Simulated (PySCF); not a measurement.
F3OTa, singlet, at a GFN2-xTB geometry (such geometries of metal compounds can be far from the true shape) (core potentials on Ta).

Here is a job for PySCF.
```python
from pyscf import gto, scf, dft

mol = gto.Mole()
mol.atom = '''
    Ta    0.01693925    0.00907486   -0.01955256
    O     1.06782099    0.57206336   -1.23255967
    F     0.97007396   -0.95600876    1.21861489
    F    -1.26946365   -1.06429425   -0.77185379
    F    -0.78718062    1.43819507    0.80744046
'''
mol.basis = 'def2-svp'
mol.ecp = {'Ta': 'def2-svp'}
mol.verbose = 4
mol.build()

mf = dft.RKS(mol)
mf.xc = 'pbe0'
mf.kernel()
mf.analyze()
```

Question: What total energy does PBE0/def2-SVP in PySCF give?

Answer: -431.3752 Eh

Question: What HOMO-LUMO gap does PBE0/def2-SVP give?

Answer: 8.79 eV

Question: Give the HOMO energy at the level PBE0/def2-SVP.

Answer: -10.18 eV

Question: Estimate the number of basis functions that PBE0/def2-SVP returns for this input.

Answer: 88

Question: Predict the nuclear repulsion energy from PBE0/def2-SVP.

Answer: 215.9324 Eh

Question: What is the computed dipole moment (PBE0/def2-SVP)?

Answer: 1.62 D
